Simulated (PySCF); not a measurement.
A survey of 19F NMR shifts

Relativity neglected, fast rotation and ring inversion assumed for equivalent nuclei, single conformer, no solvent model. GFN2-xTB geometry; shieldings: GIAO PBE0/pcSseg-1; PySCF 2.14.

Shieldings were converted by a linear fit to measured shifts: 19F: δ = 146.13 − 0.903σ +14.6 on sp3 carbon (rms 6.0 ppm, 223 shifts, 7.0 ppm with the 5 outliers that the fit left out vs CFCl3, solution or neat liquid). Occasional misses reach two or three times the rms, and more in compound classes unlike the fitted ones.

Problem. Give the 19F shifts of `FC(F)=C(F)P`, `FCC1=C(F)[C@@H]2C=C[C@@H]3[C@H]1[C@@H]32`, `FCc1cccc2c1C[C@H]2F`, `C=CC/C(F)=C(/F)C#N`.

Solution. 
```csv
compound,environment,δ (ppm)
[F:1][C:2]([F:3])=[C:4]([F:5])[PH2:6],F1: vinylic fluorine,-89.8
[F:1][C:2]([F:3])=[C:4]([F:5])[PH2:6],F3: vinylic fluorine,-113.7
[F:1][C:2]([F:3])=[C:4]([F:5])[PH2:6],F5: vinylic fluorine,-184.1
[F:1][CH2:2][C:3]1=[C:4]([F:5])[C@@H:6]2[CH:7]=[CH:8][C@@H:9]3[C@H:10]1[C@H:11]23,F5: vinylic fluorine,-129.7
[F:1][CH2:2][C:3]1=[C:4]([F:5])[C@@H:6]2[CH:7]=[CH:8][C@@H:9]3[C@H:10]1[C@H:11]23,F1: fluorine on an sp3 carbon,-218.7
[F:1][CH2:2][c:3]1[cH:4][cH:5][cH:6][c:7]2[c:8]1[CH2:9][C@H:10]2[F:11],F11: fluorine on an sp3 carbon,-174.5
[F:1][CH2:2][c:3]1[cH:4][cH:5][cH:6][c:7]2[c:8]1[CH2:9][C@H:10]2[F:11],F1: fluorine on an sp3 carbon,-238.1
[CH2:1]=[CH:2][CH2:3]/[C:4]([F:5])=[C:6](/[F:7])[C:8]#[N:9],F5: vinylic fluorine,-100.0
[CH2:1]=[CH:2][CH2:3]/[C:4]([F:5])=[C:6](/[F:7])[C:8]#[N:9],F7: vinylic fluorine,-162.1
```

Problem. Order these by 19F shift, lowest first.
A. COC1=C(F)C(=O)C=C(C)C1=O
B. C=C1C=CC=CC(C(F)F)=C1
C. FC(F)(F)c1cnns1

Solution. A (-162.5 ppm, vinylic fluorine), B (-123.2 ppm, fluorine of a CF2 group), C (-53.1 ppm, fluorine of a CF3 group).

Time and hardware: 7 timed runs behind this (PBE0/pcSseg-1 NMR shielding; inputs of 8 to 19 atoms) took 12 to 95 s of wall time each (median 41 s), on one thread of AMD EPYC 7R43 or Arm Neoverse N1 (where recorded). Some hosts were shared with other jobs, which can slow a run.
